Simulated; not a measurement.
Program: an electronic-structure code.

Input:

```yaml
crystal:
  periodic: [false, false, false]
  atoms:
    - { symbol: B, position_ang: [0.0, 0.0, 0.0] }
    - { symbol: F, position_ang: [0.0, 0.0, 1.67] }
    - { symbol: H, position_ang: [1.0305, 0.0, -0.595] }
    - { symbol: O, position_ang: [-1.2211, 0.0, -0.705] }
    - { symbol: H, position_ang: [-1.7308, -0.8467, -0.4965] }
    - { symbol: Br, position_ang: [-0.2927, 2.2013, 0.7379] }
    - { symbol: H, position_ang: [-0.1405, 1.0564, 1.7044] }
basis:
  gaussian: { orbitals: def2-SVP }
hamiltonian:
  xc: b3lyp
neb:
  order_check: false
  images: 9
  f_tol: 0.05
  max_iterations: 60
  final_atoms:
    - { symbol: B, position_ang: [0.0, 0.0, 0.0] }
    - { symbol: F, position_ang: [0.0, 0.0, 1.67] }
    - { symbol: H, position_ang: [1.0305, 0.0, -0.595] }
    - { symbol: O, position_ang: [-1.2211, 0.0, -0.705] }
    - { symbol: H, position_ang: [-1.7308, -0.8467, -0.4965] }
    - { symbol: Br, position_ang: [-0.2927, 2.2013, 0.7379] }
    - { symbol: H, position_ang: [-0.1405, 1.0564, 1.7044] }
  initial_path:
    images:
      - { positions_ang: [[0.0, 0.0, 0.0], [0.0, 0.0, 1.67], [1.0305, 0.0, -0.595], [-1.2211, 0.0, -0.705], [-1.7308, -0.8467, -0.4965], [-0.2927, 2.2013, 0.7379], [-0.1405, 1.0564, 1.7044]] }
      - { positions_ang: [[0.0, 0.0, 0.0], [0.0, 0.0, 1.67], [1.0305, 0.0, -0.595], [-1.2211, 0.0, -0.705], [-1.7308, -0.8467, -0.4965], [-0.2927, 2.2013, 0.7379], [-0.1405, 1.0564, 1.7044]] }
      - { positions_ang: [[0.0, 0.0, 0.0], [0.0, 0.0, 1.67], [1.0305, 0.0, -0.595], [-1.2211, 0.0, -0.705], [-1.7308, -0.8467, -0.4965], [-0.2927, 2.2013, 0.7379], [-0.1405, 1.0564, 1.7044]] }
      - { positions_ang: [[0.0, 0.0, 0.0], [0.0, 0.0, 1.67], [1.0305, 0.0, -0.595], [-1.2211, 0.0, -0.705], [-1.7308, -0.8467, -0.4965], [-0.2927, 2.2013, 0.7379], [-0.1405, 1.0564, 1.7044]] }
      - { positions_ang: [[0.0, 0.0, 0.0], [0.0, 0.0, 1.67], [1.0305, 0.0, -0.595], [-1.2211, 0.0, -0.705], [-1.7308, -0.8467, -0.4965], [-0.2927, 2.2013, 0.7379], [-0.1405, 1.0564, 1.7044]] }
      - { positions_ang: [[0.0, 0.0, 0.0], [0.0, 0.0, 1.67], [1.0305, 0.0, -0.595], [-1.2211, 0.0, -0.705], [-1.7308, -0.8467, -0.4965], [-0.2927, 2.2013, 0.7379], [-0.1405, 1.0564, 1.7044]] }
      - { positions_ang: [[0.0, 0.0, 0.0], [0.0, 0.0, 1.67], [1.0305, 0.0, -0.595], [-1.2211, 0.0, -0.705], [-1.7308, -0.8467, -0.4965], [-0.2927, 2.2013, 0.7379], [-0.1405, 1.0564, 1.7044]] }
      - { positions_ang: [[0.0, 0.0, 0.0], [0.0, 0.0, 1.67], [1.0305, 0.0, -0.595], [-1.2211, 0.0, -0.705], [-1.7308, -0.8467, -0.4965], [-0.2927, 2.2013, 0.7379], [-0.1405, 1.0564, 1.7044]] }
      - { positions_ang: [[0.0, 0.0, 0.0], [0.0, 0.0, 1.67], [1.0305, 0.0, -0.595], [-1.2211, 0.0, -0.705], [-1.7308, -0.8467, -0.4965], [-0.2927, 2.2013, 0.7379], [-0.1405, 1.0564, 1.7044]] }
      - { positions_ang: [[0.0, 0.0, 0.0], [0.0, 0.0, 1.67], [1.0305, 0.0, -0.595], [-1.2211, 0.0, -0.705], [-1.7308, -0.8467, -0.4965], [-0.2927, 2.2013, 0.7379], [-0.1405, 1.0564, 1.7044]] }
      - { positions_ang: [[0.0, 0.0, 0.0], [0.0, 0.0, 1.67], [1.0305, 0.0, -0.595], [-1.2211, 0.0, -0.705], [-1.7308, -0.8467, -0.4965], [-0.2927, 2.2013, 0.7379], [-0.1405, 1.0564, 1.7044]] }
```

Run as:

```bash
$ dft run input.yaml --threads 2 --pin off --max-ram 3072MiB --backend cpu --events-out ev --progress --plain --runs-dir out
```

**Question.** What happens?

**Answer.** The input was rejected before any iteration.

```
Error: invalid value for `neb.final_atoms`: is identical to crystal.atoms — the two endpoints must differ for a path to exist
```
